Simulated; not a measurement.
# Redistribution: C2H4ClI + CH2ClF → CHCl2I + C2H5F

Species: C2H4ClI `CC(Cl)I`, singlet; CH2ClF (chlorofluoromethane) `FCCl`, singlet; CHCl2I `ClC(Cl)I`, singlet; C2H5F `CCF`, singlet. The partners trade CH3 for Cl; both sit on C, so the bond types are kept.

Shapes, held fixed at every level: PBE0-D4/def2-TZVP. Programs: an electronic-structure code. The zero-point and thermal change to 298 K, harmonic and unscaled (PBE0-D4/def2-TZVP), is -1.2 kJ/mol.

```json
{"level": "SPW92/def2-TZVPP", "kind": "LDA", "ΔH(298 K) (kJ/mol)": "+24.5", "less CCSD(T)/def2-TZVPP": "-3.7", "core time (sum over the molecules)": "9.6 s"}
{"level": "PBE-D4/def2-TZVPP", "kind": "GGA", "ΔH(298 K) (kJ/mol)": "+23.4", "less CCSD(T)/def2-TZVPP": "-4.8", "core time (sum over the molecules)": "19 s"}
{"level": "B3LYP-D4/def2-TZVPP", "kind": "global hybrid", "ΔH(298 K) (kJ/mol)": "+23.9", "less CCSD(T)/def2-TZVPP": "-4.3", "core time (sum over the molecules)": "31 s"}
{"level": "BHLYP-D4/def2-TZVPP", "kind": "global hybrid", "ΔH(298 K) (kJ/mol)": "+26.3", "less CCSD(T)/def2-TZVPP": "-1.9", "core time (sum over the molecules)": "25 s"}
{"level": "PBE0-D4/def2-TZVPP", "kind": "global hybrid", "ΔH(298 K) (kJ/mol)": "+26.2", "less CCSD(T)/def2-TZVPP": "-2.0", "core time (sum over the molecules)": "21 s"}
{"level": "MP2/def2-TZVPP", "kind": "perturbation theory", "ΔH(298 K) (kJ/mol)": "+27.6", "less CCSD(T)/def2-TZVPP": "-0.6", "core time (sum over the molecules)": "–"}
{"level": "CCSD/def2-SVP", "kind": "coupled cluster or CI", "ΔH(298 K) (kJ/mol)": "+29.5", "less CCSD(T)/def2-TZVPP": "+1.3", "core time (sum over the molecules)": "–"}
{"level": "CCSD(T)/def2-TZVPP", "kind": "coupled cluster or CI", "ΔH(298 K) (kJ/mol)": "+28.2", "less CCSD(T)/def2-TZVPP": "0.0", "core time (sum over the molecules)": "8.3 min"}
```

The highest level, CCSD(T)/def2-TZVPP, gives ΔH(298 K) = +28.2 kJ/mol; the levels span +23.4 to +29.5. The column of differences is taken from that level and isn't an error. No measured value is set beside it here. For atoms past krypton def2 sets carry core potentials with scalar relativity. Outer-core shells of I are correlated, in sets that cover them unevenly. Core time is wall time times threads, on shared x86 and Arm servers, and rough.

Cost: 32 timed runs behind this (inputs of 5 to 8 atoms) needed 0.35 s to 1.7 min of wall time each (median 2.2 s), on 2 to 4 threads of Arm Neoverse V2 (where recorded). For example: CCSD(T)/def2-SVP single point (4 runs), 0.35 to 3.7 s each; PBE-D4/def2-TZVPP single point (4 runs), 0.7 to 2.2 s each; PBE0-D4/def2-TZVPP single point (4 runs), 0.6 to 2.8 s each; B3LYP-D4/def2-TZVPP single point (4 runs), 0.8 to 4.5 s each; CCSD(T)/def2-TZVPP single point (4 runs), 2.4 s to 1.7 min each; PBE0-D4/def2-TZVP vibrational analysis (4 runs), 9.5 to 94 s each. This isn't a like-for-like benchmark. Some hosts were shared with other jobs. The program was a development build.
